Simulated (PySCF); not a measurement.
## How methods differ on the ionisation energy of Po

Po [Xe] 4f14 5d10 6s2 6p4 (3P) → Po+ [Xe] 4f14 5d10 6s2 6p3 (4S), as a difference of total energies. Calculation: PySCF 2.14, in def2-QZVPPD with the def2 core potential (60 electrons) (8s7p5d4f1g, 91 functions); scalar relativity through the core potential. Correlated levels: valence: 5s2 5p6 5d10 frozen; valence and next inner shell: nothing frozen outside the core potential. The calculations carry no spin-orbit coupling.

```csv
method,ionisation energy (eV),difference from reference (eV)
UHF,7.266,-1.152
LDA,8.612,+0.194
PBE,8.309,-0.109
PBE0,8.287,-0.131
r2SCAN,8.257,-0.161
PBEsol,8.308,-0.110
M06-2X,8.046,-0.372
r2SCAN0,8.275,-0.143
wB97X-V,8.442,+0.024
MP2 (valence),7.983,-0.435
SCS-MP2 (valence),8.057,-0.361
MP2 (valence and next inner shell),8.118,-0.300
SCS-MP2 (valence and next inner shell),8.138,-0.280
```

Reference: 8.418 eV (measured; NIST Atomic Spectra Database, ionization energies).

Spin-orbit coupling is strong in these open shells (close to jj coupling). The scalar numbers leave it out and a first-order estimate fails, so it can dominate the gap to the real levels.

Errors of the correlated levels include the incompleteness of this basis and the frozen core.
